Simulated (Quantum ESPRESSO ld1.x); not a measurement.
Results of a calculation; reference values are marked as such.
Ionisation ladder of americium, from Am88+ to Am94+. Each ion is in the ground configuration listed by NIST, and IE = E(next ion) - E(this ion), with E = 0 for the bare nucleus. Level of theory: scalar-relativistic Kohn-Sham, LDA (Slater exchange, VWN5 correlation), spin-polarised, spherical densities, point nucleus; open shells are filled with parallel spins first (ld1.x of Quantum ESPRESSO 7.5).

| species | configuration | IE, Delta-SCF (eV) | <r> HOMO (bohr) | IE, NIST (eV) | kind | error (eV) |
|---|---|---|---|---|---|---|
| Am88+ | [He] 2s2 2p3 | 29762 | 0.0496 | 28500 | theory | +1262.2 |
| Am89+ | [He] 2s2 2p2 | 30221 | 0.0494 | 33700 | theory | -3479.3 |
| Am90+ | [He] 2s2 2p1 | 30670 | 0.0492 | 34300 | theory | -3629.9 |
| Am91+ | [He] 2s2 | 35203 | 0.0527 | 35100 | theory | +103.2 |
| Am92+ | [He] 2s1 | 35679 | 0.0526 | 35549 | theory | +129.3 |
| Am93+ | [He] | 140566 | 0.0129 | 139770 | theory | +796.1 |
| Am94+ | 1s1 | 142593 | 0.0129 | 142154 | theory | +439.5 |

Reference values: NIST Atomic Spectra Database (exp. = measured, semi-emp. = semi-empirical, theory = theoretical value adopted there). The ionisation energy per charge of the ion left behind rises most, in proportion, at Am93+ ([He]), from 383.64 to 1495.4 eV. Open shells are spherical and high-spin; term and fine-structure splittings are not resolved. Spin-orbit splitting is averaged out at the scalar-relativistic level. Nuclear size, the Breit interaction and QED, all absent here, shift the 1s and 2s values of heavy ions.

Beside tabulated values, note that scalar-relativistic runs lack spin-orbit coupling.

Time and hardware: 7 timed runs behind this took 0.68 to 1.4 s of wall time each (median 0.77 s), on one thread (processor not recorded).
